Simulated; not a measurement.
Reactions of `[CH3][GeH]([OH])[F]`.

Program: an electronic-structure code. Geometries: PBE0-D4/def2-TZVP. ΔE: electronic, gas phase. CBS: MP2 limit from def2 TZ/QZ plus the TZ coupled-cluster correction, frozen cores. This one scheme is used for every species. DFT in def2-TZVPP. Elements past krypton have def2 core potentials. For Ge, In, Se, Te, Ti outer-core shells are correlated without core-valence functions, which leaves a few kJ/mol of doubt a bond. Scalar relativity is left out up to krypton. One conformer a species, not always the lowest.

| reaction | CCSD(T)/CBS(def2) (kJ/mol) |
| --- | --- |
| `[CH3][GeH]([OH])[F]` + `[F][In]([Cl])[GeH3]` → `[CH3][Ge]([OH])([F])[Cl]` + `[F][InH][GeH3]` | 41 |
| `[CH3][GeH]([OH])[F]` + `CCl` → `[OH][GeH]([F])[CH2]Cl` + CH₄ | ? |
| `[CH3][GeH]([OH])[F]` + `N[CH2][GeH3]` → `CN[CH2][GeH3]` + `[OH][GeH2][F]` | 75 |
| `[CH3][GeH]([OH])[F]` + `[SH][Ti]([Cl])([Cl])[Cl]` → `C[S][Ti]([Cl])([Cl])[Cl]` + `[OH][GeH2][F]` | 52 |
| `[CH3][GeH]([OH])[F]` + `C=C(C)CN` → `N[CH2][GeH]([OH])[F]` + `C=C(C)C` | 24 |
| `[CH3][GeH]([OH])[F]` + SiH₄ → `[CH3][GeH]([F])[SiH3]` + H₂O | 36 |
| `[CH3][GeH]([OH])[F]` + `OB(O)[TeH]` → `[CH3][GeH]([OH])[TeH]` + `OB(O)F` | ? |
| `[CH3][GeH]([OH])[F]` + H₂Se → `[CH3][GeH]([F])[SeH]` + H₂O | -21 |
| `[CH3][GeH]([OH])[F]` + NH₃ → `[CH3][GeH]([NH2])[F]` + H₂O | ? |
| `[CH3][GeH]([OH])[F]` + `CF` → `[CH3][GeH]([F])[CH2]F` + H₂O | 72 |

(1) Fill in the missing values. (Estimate.)

Largest T1 diagnostic: 0.026, for `[SH][Ti]([Cl])([Cl])[Cl]`, so its coupled-cluster energy is less sure.

## Answers

(1) Computed: `[CH3][GeH]([OH])[F]` + `CCl` → `[OH][GeH]([F])[CH2]Cl` + CH₄: +12.7 kJ/mol; `[CH3][GeH]([OH])[F]` + `OB(O)[TeH]` → `[CH3][GeH]([OH])[TeH]` + `OB(O)F`: -100.5 kJ/mol; `[CH3][GeH]([OH])[F]` + NH₃ → `[CH3][GeH]([NH2])[F]` + H₂O: +21.3 kJ/mol.

Wall-clock times of runs on species here (3 to 14 atoms): PBE0-D4/def2-TZVPP single point (27 runs), 0.2 to 12 s each on 2 to 8 threads; CCSD(T)/def2-TZVPP single point (27 runs), 0.3 s to 6.8 min each on 2 to 8 threads, plus one NVIDIA H100 GPU for 3 of the runs. They ran on various AMD EPYC, Arm Neoverse and Intel Xeon processors (where recorded). Some hosts and some GPUs were shared, so the times are rough. The program was a development build.
